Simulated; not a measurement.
Consider the substitution at a C–Mg bond: `C[CH](C)[Mg][CH](C)C` + `[NH2][Hf]([Cl])([Cl])[Cl]` → `CC(C)[NH][Hf]([Cl])([Cl])[Cl]` + `C[CH](C)[MgH]`.

Program: an electronic-structure code. Geometries: PBE0-D4/def2-TZVP. ΔE: electronic, gas phase. CBS: MP2 limit from def2 TZ/QZ plus the TZ coupled-cluster correction, frozen cores. DFT in def2-TZVPP. B3LYP here is the variant with VWN-RPA as its local correlation; programs differ in this. def2 core potentials past Kr. For Hf, Mg outer-core shells are correlated without core-valence functions, which leaves a few kJ/mol of doubt a bond. One conformer a species, not always the lowest.

(1) Is it downhill or uphill in electronic energy at CCSD(T)/CBS, and by how much? (Estimate.)

(2) What do these levels give: LDA (SPW92), r2SCANh-D4, B2PLYP, B3LYP, CCSD(T)/def2-SVP, MP2/CBS(def2)? (Best estimate.)

Largest T1 diagnostic among the species: 0.014.

Answers

(1) The calculation gave: Uphill: ΔE = +8.3 kJ/mol.

(2) Computed: LDA (SPW92) -6.2, r2SCANh-D4 1.9, B2PLYP 9.0, B3LYP 16.6, CCSD(T)/def2-SVP -20.2, MP2/CBS(def2) 9.9 kJ/mol.

From BLYP to BHLYP (50 % exact exchange), in def2-TZVPP and without D4, ΔE moves by −15.6 kJ/mol. The D4 term adds −15.6 kJ/mol with B3LYP and −8.9 kJ/mol with PBE0; it sums over pairs of atoms, weighted by their polarisabilities, and B3LYP, whose exchange is more repulsive, gets the larger term.

Wall-clock times of runs on species here: PBE0-D4/def2-TZVP vibrational analysis (3 runs), 2.1 to 5.2 min each. They ran on 4 to 5 threads of various AMD EPYC, Arm Neoverse and Intel Xeon processors, plus one NVIDIA H100 GPU for one of the runs. Shared hosts and GPUs; development build.
